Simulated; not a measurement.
Two structures of CH₈BFO, closed shell, reached by relaxing down either side of one saddle point (PBE0-D4/def2-TZVP). Energies are electronic, without zero-point energy. Basis: def2-TZVPP and def2-QZVPP; cores frozen in the correlated methods. Extrapolation: Hartree–Fock as exp(−7.88 √X), correlation as X^−2.97. First:

```csv
atom,x (Å),y (Å),z (Å)
B1,-0.7271,-0.6636,0.1041
C2,0.7042,-0.7946,-0.6092
H3,-1.6229,-0.2558,-0.6045
H4,-1.0318,-1.6236,0.7703
H5,-0.2318,1.3367,0.8930
O6,-0.5815,0.5128,1.2848
H7,0.9480,1.3131,-0.7234
F8,0.7915,2.1305,-0.2867
H9,0.9172,-0.0950,-1.4404
H10,0.7362,-1.7655,-1.1139
H11,1.5539,-0.7893,0.0821
H12,-1.4561,0.6941,1.6438
```

Second:

```
12
angstrom
B -1.4733 -0.5690 0.9154
C 1.2133 -0.4878 -1.4145
H -2.4586 -0.9385 0.3450
H -0.7262 -1.2975 1.4910
H 0.3425 1.4114 1.3797
O -1.1664 0.7536 0.9367
H 0.3828 -0.0593 -1.9766
F 1.1904 1.7696 1.5565
H 2.0429 -0.6791 -2.0945
H 0.9019 -1.4289 -0.9597
H 1.5309 0.2072 -0.6378
H -1.7802 1.3182 0.4588
```

Task: Which bonds change from the first to the second?

Result: CH₅B ([BH2][CH3]) + H₂O + HF → BH₃O ([BH2][OH]) + CH₄ + HF; bonds formed: C2–H7, H5–F8; dative contacts that become bonds: B1–O6; bonds broken: B1–C2, H5–O6, H7–F8.

Task: Give the saddle point's structure and its height above each. (To be estimated.)

Result: By the calculation: 103.5 kJ/mol above the first and 206.8 kJ/mol above the second (CCSD(T) at an estimated basis limit (MP2 extrapolated from triple and quadruple zeta, plus CCSD(T) − MP2 in triple zeta)).
```
atom    x (Å)    y (Å)    z (Å)
  B1  -0.7033  -0.4765   0.1953
  C2   0.8596  -0.6274  -0.6442
  H3  -1.5572  -0.1773  -0.6004
  H4  -0.8063  -1.5629   0.6945
  H5  -0.1340   1.4399   0.7098
  O6  -0.6040   0.5900   1.3055
  H7   0.5087   0.6004  -0.5072
  F8   0.4741   1.8788  -0.2227
  H9   1.4271  -0.0530  -1.3968
 H10   0.4374  -1.4352  -1.2402
 H11   1.5805  -0.9908   0.0832
 H12  -1.4827   0.8139   1.6233
```

The T1 diagnostic stays at or below 0.011.

Labels in which every atom is bracketed show which atoms are joined, not bond orders.

For scale, one of the runs: CCSD(T)/def2-TZVPP, 236 basis functions, launched by `dft run in.yaml --threads 4 --pin off --events-out ev --progress --plain --max-ram 9574MiB`. The run took 2.5 min on 4 CPU threads of an Intel Xeon (shared host), with 4.7 GiB of host memory at its peak.
